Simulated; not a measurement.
Relaxation of CH$_{5}$AlOSi (9 atoms, charge 0, multiplicity 1), to a largest force component of 0.015 eV/Å in at most 40 steps.

All numbers below come from an electronic-structure code, RKS PBE0/def2-SVP.

```xyz
9
Properties=species:S:1:pos:R:3:forces:R:3
O -1.421 1.493 -0.614 1.44 0.57 0.39
C -0.107 1.631 -0.228 -1.80 -1.44 -0.41
Si 0.980 0.299 0.248 -0.29 0.35 -0.12
Al 0.150 -1.940 0.281 0.13 -0.12 0.06
H -1.675 0.564 -0.581 0.00 -0.14 0.01
H 0.171 2.675 -0.267 0.24 0.54 0.01
H 2.295 0.875 0.589 0.29 -0.06 0.10
H -1.313 -2.350 -0.110 -0.51 0.36 -0.20
H 0.920 -3.246 0.681 0.51 -0.06 0.16
```

Question: Where does it end, and by what steps?

Answer: The forces met the threshold. After 11 steps the energy has fallen by 0.171 eV; H8 moved furthest, 0.43 Å.

```json
{"step": "0", "energy less start (eV)": "0.0000", "largest force component (eV/Å)": "1.802", "accepted": "yes"}
{"step": "1", "energy less start (eV)": "-0.1488", "largest force component (eV/Å)": "0.927", "accepted": "yes"}
{"step": "2", "energy less start (eV)": "-0.1595", "largest force component (eV/Å)": "0.333", "accepted": "yes"}
{"step": "3", "energy less start (eV)": "-0.1641", "largest force component (eV/Å)": "0.291", "accepted": "yes"}
{"step": "4", "energy less start (eV)": "-0.1673", "largest force component (eV/Å)": "0.103", "accepted": "yes"}
{"step": "5", "energy less start (eV)": "-0.1687", "largest force component (eV/Å)": "0.032", "accepted": "yes"}
{"step": "6", "energy less start (eV)": "-0.1697", "largest force component (eV/Å)": "0.029", "accepted": "yes"}
{"step": "7", "energy less start (eV)": "-0.1703", "largest force component (eV/Å)": "0.025", "accepted": "yes"}
{"step": "8", "energy less start (eV)": "-0.1709", "largest force component (eV/Å)": "0.033", "accepted": "yes"}
{"step": "9", "energy less start (eV)": "-0.1712", "largest force component (eV/Å)": "0.057", "accepted": "yes"}
{"step": "10", "energy less start (eV)": "-0.1714", "largest force component (eV/Å)": "0.044", "accepted": "yes"}
{"step": "11", "energy less start (eV)": "-0.1714", "largest force component (eV/Å)": "0.014", "accepted": "yes"}
```

```xyz
9
Properties=species:S:1:pos:R:3
O -1.422 1.364 -0.598
C -0.152 1.514 -0.231
Si 1.032 0.288 0.278
Al 0.172 -1.913 0.286
H -1.673 0.429 -0.560
H 0.129 2.577 -0.275
H 2.344 0.914 0.599
H -1.362 -1.925 -0.178
H 0.932 -3.248 0.679
```

Whether the end is a true minimum wasn't checked by a vibrational analysis.

Time of the run: 48 s on 1 thread of Arm Neoverse V2, on a shared host, peak memory 0.19 GiB.
